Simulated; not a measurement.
Reactions of Ge2H6O2 (`[OH][GeH]([OH])[GeH3]`).

Calculated with an electronic-structure code (gas phase, PBE0-D4/def2-TZVP geometries, no zero-point term in ΔE). CBS: MP2 limit from def2 TZ/QZ plus the TZ coupled-cluster correction, frozen cores. This one scheme is used for every species. DFT in def2-TZVPP. For Ge outer-core shells are correlated without core-valence functions, which leaves a few kJ/mol of doubt a bond. Scalar relativity is left out up to krypton. Each species was taken in one conformer, which may not be the lowest.

| reaction | CCSD(T)/CBS(def2) (kJ/mol) |
| --- | --- |
| `[OH][GeH]([OH])[GeH3]` + `[AlH2][BH]O[SiH3]` → `[OH][GeH]([OH])[O][SiH3]` + `[AlH2][BH][GeH3]` | 79 |
| `[OH][GeH]([OH])[GeH3]` + `C=N` → `C=[N][GeH3]` + `[OH][GeH2][OH]` | 31 |
| `[OH][GeH]([OH])[GeH3]` + `CCN` → `CC[NH][GeH3]` + `[OH][GeH2][OH]` | 27 |
| `[OH][GeH]([OH])[GeH3]` + `NBCF` → `[OH][GeH]([OH])[CH2]F` + `N[BH][GeH3]` | 57 |
| `[OH][GeH]([OH])[GeH3]` + `[SiH3][GeH3]` → `[GeH3][SiH2][GeH3]` + `[OH][GeH2][OH]` | 4 |
| `[OH][GeH]([OH])[GeH3]` + `NC=O` → `O=C[NH][GeH3]` + `[OH][GeH2][OH]` | 11 |
| `[OH][GeH]([OH])[GeH3]` + `O[SiH2][SiH2]S` → `S[SiH2][SiH2][GeH3]` + `[OH][GeH]([OH])[OH]` | ? |
| `[OH][GeH]([OH])[GeH3]` + `NCF` → `[NH2][GeH3]` + `[OH][GeH]([OH])[CH2]F` | 21 |
| `[OH][GeH]([OH])[GeH3]` + `CC#CS` → `CC#C[S][GeH3]` + `[OH][GeH2][OH]` | ? |
| `[OH][GeH]([OH])[GeH3]` + `Cl[B](Cl)[GeH3]` → `[OH][GeH]([GeH3])[GeH3]` + `OB(Cl)Cl` | ? |

Q: Fill in the missing values. (Estimate.)

A: the program gave: `[OH][GeH]([OH])[GeH3]` + `O[SiH2][SiH2]S` → `S[SiH2][SiH2][GeH3]` + `[OH][GeH]([OH])[OH]`: +25.7 kJ/mol; `[OH][GeH]([OH])[GeH3]` + `CC#CS` → `CC#C[S][GeH3]` + `[OH][GeH2][OH]`: -22.0 kJ/mol; `[OH][GeH]([OH])[GeH3]` + `Cl[B](Cl)[GeH3]` → `[OH][GeH]([GeH3])[GeH3]` + `OB(Cl)Cl`: -126.7 kJ/mol.

Largest T1 diagnostic: 0.016, for `NC=O`.

Wall times of runs on species here (5 to 13 atoms): PBE0-D4/def2-TZVPP single point (26 runs), 0.3 to 28 s each on 2 to 4 threads; PBE0-D4/def2-TZVP vibrational analysis (20 runs), 7 s to 2.8 min each on 2 to 4 threads, plus one NVIDIA H100 GPU for one of the runs. They ran on various AMD EPYC, Arm Neoverse and Intel Xeon processors (where recorded). Some hosts and some GPUs were shared, so the times are rough. The program was a development build.
